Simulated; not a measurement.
A set of 12 reactions (substitution), with CCSD(T)/CBS values in kJ/mol:

| reaction | ΔE |
| --- | --- |
| `C[N](C)[InH][F]` + `C1NCS1` → `CN1CSC1` + `C[NH][InH][F]` | -15.2 |
| `SCC1CO1` + `O=CO` → `O=COCC1CO1` + H₂S | 28.3 |
| `CC(C)CC(C)C(C)C` + `CC(C)(C)O` → `CC(C)COC(C)(C)C` + `CCC(C)C` | 28.5 |
| `SCC1CO1` + `[OH][SnH3]` → `SC[O][SnH3]` + `C1CO1` | 50.0 |
| `CC(=O)OB(Cl)Cl` + `OB(F)F` → `CC(=O)OB(F)F` + `OB(Cl)Cl` | -2.5 |
| `CC(C)CC(C)C(C)C` + `[NH2][InH][Cl]` → `CC(C)[NH][InH][Cl]` + `CCCC(C)C` | 14.4 |
| `SCC1CO1` + `[OH][GeH3]` → `[GeH3][O]C1CO1` + CH₃SH | 34.1 |
| `C[N](C)[InH][F]` + `[CH3][SbH][SH]` → `C[S][SbH][CH3]` + `C[NH][InH][F]` | -15.0 |
| `SCC1CO1` + `[SiH3]S` → `[SiH3]SCS` + `C1CO1` | 31.6 |
| `CC(C)CC(C)C(C)C` + `CB(O)F` → `COB(C)F` + `CCC(C)CC(C)C` | 55.4 |
| `CC(C)CC(C)C(C)C` + `CBN` → `CBNC` + `CC(C)CCC(C)C` | 23.6 |
| `CC(C)CC(C)C(C)C` + `[SiH3]OBS` → `CSBO[SiH3]` + `CCCC(C)C(C)C` | 5.6 |

Gas-phase electronic energies from the program, PBE0-D4/def2-TZVP geometries. CCSD(T)/CBS is the MP2 limit (def2-TZVPP, def2-QZVPP) plus CCSD(T) − MP2 in def2-TZVPP, frozen cores. This one scheme is used for every species. Functionals use def2-TZVPP. B3LYP here is the variant with VWN-RPA as its local correlation; programs differ in this. Elements past krypton have def2 core potentials. For Ge, In, Sb, Sn outer-core shells are correlated without core-valence functions, which leaves a few kJ/mol of doubt a bond. Scalar relativity is left out up to krypton. Each species was taken in one conformer, which may not be the lowest.

**Question.** Give the mean, mean absolute and largest difference (level minus CCSD(T)/CBS, kJ/mol) for: PBE-D4, r2SCAN-D4, PBE0-D4, B3LYP-D4, PBE, PBE0, HF/def2-TZVPP, MP2/def2-TZVPP, CCSD/def2-TZVPP, CCSD(T)/def2-TZVPP, MP2/def2-QZVPP, SCS-MP2/def2-QZVPP, HF/CBS(def2), MP2/CBS(def2). (An estimate is asked.)

**Answer.** The calculation gave: 
```json
{"level": "PBE-D4", "mean": "-3.9", "mean absolute": "4.5", "largest": "-8.4"}
{"level": "r2SCAN-D4", "mean": "-3.4", "mean absolute": "3.5", "largest": "-8.1"}
{"level": "PBE0-D4", "mean": "-2.4", "mean absolute": "3.0", "largest": "-5.5"}
{"level": "B3LYP-D4", "mean": "-4.9", "mean absolute": "5.1", "largest": "-11.0"}
{"level": "PBE", "mean": "-5.9", "mean absolute": "6.7", "largest": "-13.0"}
{"level": "PBE0", "mean": "-4.3", "mean absolute": "5.1", "largest": "-10.9"}
{"level": "HF/def2-TZVPP", "mean": "-8.3", "mean absolute": "10.4", "largest": "-22.8"}
{"level": "MP2/def2-TZVPP", "mean": "2.9", "mean absolute": "3.2", "largest": "6.3"}
{"level": "CCSD/def2-TZVPP", "mean": "-0.3", "mean absolute": "2.7", "largest": "6.4"}
{"level": "CCSD(T)/def2-TZVPP", "mean": "0.3", "mean absolute": "1.8", "largest": "4.2"}
{"level": "MP2/def2-QZVPP", "mean": "2.7", "mean absolute": "3.5", "largest": "6.3"}
{"level": "SCS-MP2/def2-QZVPP", "mean": "-0.1", "mean absolute": "1.2", "largest": "2.6"}
{"level": "HF/CBS(def2)", "mean": "-8.4", "mean absolute": "10.5", "largest": "-22.5"}
{"level": "MP2/CBS(def2)", "mean": "2.6", "mean absolute": "4.0", "largest": "7.9"}
```

The largest T1 diagnostic in the set is 0.016, for `O=CO` (customary mark 0.02).

CCSD(T)/CBS is a level of theory with its own doubt, and the functionals carry their triple-zeta basis error, so these figures describe this set and don't rank the functionals.

Wall-clock times of runs on species here (3 to 29 atoms): PBE-D4/def2-TZVPP single point (38 runs), 0.2 to 20 s each on 2 to 6 threads, plus one NVIDIA H100 GPU for 9 of the runs; r2SCAN-D4/def2-TZVPP single point (38 runs), 0.45 to 22 s each on 2 to 6 threads, plus one NVIDIA H100 GPU for 9 of the runs; B3LYP-D4/def2-TZVPP single point (38 runs), 0.25 to 16 s each on 2 to 6 threads, plus one NVIDIA H100 GPU for 9 of the runs; PBE0-D4/def2-TZVP relaxation (38 runs), 0.6 to 81 s each on 2 to 6 threads, plus one NVIDIA H100 GPU for 9 of the runs; CCSD(T)/def2-QZVPP single point (7 runs), 6 s to 8 min each on 2 to 4 threads, plus one NVIDIA H100 GPU for one of the runs; PBE0-D4/def2-TZVP vibrational analysis (24 runs), 2.9 s to 4 min each on 2 to 4 threads. They ran on various AMD EPYC, Arm Neoverse and Intel Xeon processors (where recorded). Some hosts and some GPUs were shared with other jobs. The program was a development build.
